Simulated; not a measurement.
An input meant for the cluster Cd₂Se⁺ (charge 1, doublet).

```yaml
crystal:
  periodic: [false, false, false]
  atoms:
    - {symbol: Cd, position_ang: [-1.135030, 0.301213, -0.960347]}
    - {symbol: Cd, position_ang: [1.134958, -0.353066, 0.960054]}
    - {symbol: Se, position_ang: [0.000084, 0.001658, 0.000341]}
basis:
  gaussian: {orbitals: def2-SVP, fitting: {mean_field: cc-pVTZ-jkfit}}
total_charge: 1
magnetization: {spin_polarized: true, initial_magnetization: 1}
hamiltonian: {xc: {name: PBE}}
scf: {omitted_lower_state_checks: [starts]}
```

```sh
$ dft run in.yaml --threads 4 --pin off --events-out ev --progress --plain --max-ram 3916MiB
```

Shortened log:

```
Functional definition: PBE
Error: [file] the basis set cc-pVTZ-JKFIT has no functions for Cd
```

In the def2 sets Cd takes a core potential; there is no spin–orbit coupling.

Run time: the calculation behind this (3 atoms in its input) lasted 0.15 s of wall time on 4 threads of Arm Neoverse V2. The host was shared with other jobs. The program was a development build.
